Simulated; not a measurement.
Program: an electronic-structure code. Geometries: PBE0-D4/def2-TZVP. ΔE: electronic, gas phase. CCSD(T)/CBS is the MP2 limit (def2-TZVPP, def2-QZVPP) plus CCSD(T) − MP2 in def2-TZVPP, frozen cores. This one scheme is used for every species. DFT in def2-TZVPP. For Se outer-core shells are correlated without core-valence functions, which leaves a few kJ/mol of doubt a bond. Scalar relativity is left out up to krypton. Each species was taken in one conformer, which may not be the lowest. Close contacts that the SMILES don't draw, and that count in the energies: Se···Al 2.70 Å in `[AlH2][CH2][SiH2][SeH]`.

Reaction (ligand exchange at the Si–C bond): `[AlH2][CH2][SiH2][SeH]` + CH₃SH → `CS[SiH2][SeH]` + `[CH3][AlH2]`

`[AlH2][CH2][SiH2][SeH]`:

Z-matrix (Å, degrees):
```
Al
Si 1 2.899
Se 1 2.705 2 49.7
C 1 2.010 2 38.7 3 -158.2
H 1 1.590 2 130.1 3 -72.0
H 1 1.592 2 105.4 3 89.7
H 2 1.483 1 107.0 3 -94.0
H 2 1.486 1 142.5 3 78.1
H 3 1.471 1 92.1 2 -92.0
H 4 1.093 1 110.3 2 116.5
H 4 1.092 1 114.6 2 -119.5
```

CH₃SH:

Cartesian coordinates in Å:
```
C 0.366 0.163 0.285
S -0.860 -1.037 -0.282
H 1.088 0.396 -0.497
H 0.892 -0.309 1.114
H -0.106 1.076 0.648
H -1.380 -0.289 -1.267
```

`CS[SiH2][SeH]`:

Cartesian coordinates in Å:
```
C -1.079 -1.271 -0.482
S 0.187 -1.416 0.810
Si 0.845 0.593 0.913
Se 1.671 1.326 -1.093
H -1.408 -2.283 -0.715
H -1.932 -0.691 -0.129
H -0.659 -0.814 -1.378
H -0.247 1.533 1.273
H 1.905 0.585 1.949
H 0.717 2.440 -1.147
```

`[CH3][AlH2]`:

Cartesian coordinates in Å:
```
C -0.462 0.759 0.109
Al 0.521 -0.911 -0.113
H -0.642 1.004 1.158
H 0.123 1.587 -0.312
H -1.420 0.754 -0.417
H 1.528 -1.414 1.010
H 0.353 -1.779 -1.435
```

```csv
level,ΔE (kcal/mol)
r2SCAN-D4,-2.1
PBE,-2.5
CCSD/def2-TZVPP,-2.1
CCSD/CBS(def2),-2.8
```

(1) What does CCSD(T)/CBS give? (Estimate.)

Largest T1 diagnostic among the species: 0.010.

Answers

(1) The program gave: -2.4 kcal/mol. The listed levels differ from it by 0.3, -0.1, 0.3, -0.4 kcal/mol.

In def2-TZVPP, CCSD(T) changes the Hartree–Fock value by +4.7 kcal/mol (the triples alone add +0.4 kcal/mol) and MP2 changes it by +4.1 kcal/mol. The D4 term adds +0.8 kcal/mol with B3LYP and +0.4 kcal/mol with PBE0; it sums over pairs of atoms, weighted by their polarisabilities, and B3LYP, whose exchange is more repulsive, gets the larger term.

B3LYP here is the variant with VWN-RPA as its local correlation; programs differ in this.

CCSD(T)/CBS has its own doubt, a few kJ/mol and more with outer-core shells, so smaller differences from it don't rank the levels.

Wall times of runs on species here (6 to 11 atoms): PBE0-D4/def2-TZVPP single point (4 runs), 0.35 to 4.2 s each; r2SCAN-D4/def2-TZVPP single point (4 runs), 0.65 to 6 s each; PBE0-D4/def2-TZVP relaxation (4 runs), 2.7 to 89 s each; PBE0-D4/def2-TZVP vibrational analysis (3 runs), 7.5 s to 3.2 min each; CCSD(T)/def2-TZVPP single point (4 runs), 1.4 s to 3.1 min each; CCSD(T)/def2-QZVPP single point (2 runs), 14 s to 6.2 min each. They ran on 2 to 4 threads of various AMD EPYC, Arm Neoverse and Intel Xeon processors (where recorded). Some hosts were shared, so the times are rough. The program was a development build.
